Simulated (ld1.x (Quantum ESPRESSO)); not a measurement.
The numbers below are computed, except where a source is named.
## Pseudopotentials across the periodic table

Generated with ld1.x 7.5 (TM, RRKJ, ultrasoft, PAW), atompaw 4.2 or ONCVPSP 4.0.1. The cutoff is in Ry: for ld1.x and atompaw files where the sum of valence levels is converged to 10 mRy in a Bessel basis, for ONCV files where the hardest occupied wave has 1 mHa per electron of residual kinetic energy. The error is the largest all-electron minus pseudo excitation energy over each file’s own four to seven test configurations (ionisations up to +4, promotions, holes and added fractions of an electron), all of which were solved. The labels leave out finer settings (local radius, basis sizes, second energies), which also bear on the numbers. Spin-polarised tests are not counted. The rows are a selection from randomly drawn settings: files with unsolved tests, undetermined cutoffs or missed reference levels are left out.

A true bound ghost makes a file unfit for plane-wave use even where its test errors are small: the radial tests pick states by their node count and pass the ghost by.

| element | potential | cutoff (Ry) | largest error (meV) | bound ghosts |
| --- | --- | --- | --- | --- |
| F | TM, PBEsol, scalar-relativistic, rc 0.62/1.32/1.32 (spd), local p, core correction no, reference 2s2 2p5 | 140 | +371 | none |
| Sc | TM semilocal, PBE, scalar-relativistic, rc 2.75/3.70/2.70 (spd), local p, core correction yes, reference 3d1 4s1.5 4p0 | 30 | +81 | none |
| V | RRKJ, LDA (PZ), scalar-relativistic, rc 1.85/2.40/2.15 (spd), local s, core correction no, reference 3d3 4s1.5 4p0.5 | 40 | +119 | p |
| Ge | TM semilocal, PBE, scalar-relativistic, rc 1.20/1.65 (sp), local s, core correction no, reference 4s2 4p1.75 | 55 | +136 | none |
| I | ultrasoft, PBE, scalar-relativistic, rc 1.85/2.15/1.35 (spd), local smoothed, core correction yes, reference 4d10 5s2 5p5 | 90 | -362 | none |
| Ra | TM, PBE, scalar-relativistic, rc 3.65/4.20/2.75 (spd), local s, core correction yes, reference 6d0 7s1 7p1 | 6 | -45 | none |

Task: Fill in the row for P: TM, PBE, scalar-relativistic, rc 1.50/1.45 (sp), local smoothed, core correction yes, reference 3s2 3p3.

Result: cutoff 35 Ry, largest error +222 meV, bound ghosts: none.

Timing: 7 timed runs behind this took 0.73 to 2 s of wall time each (median 1.3 s), on one thread (processor not recorded).
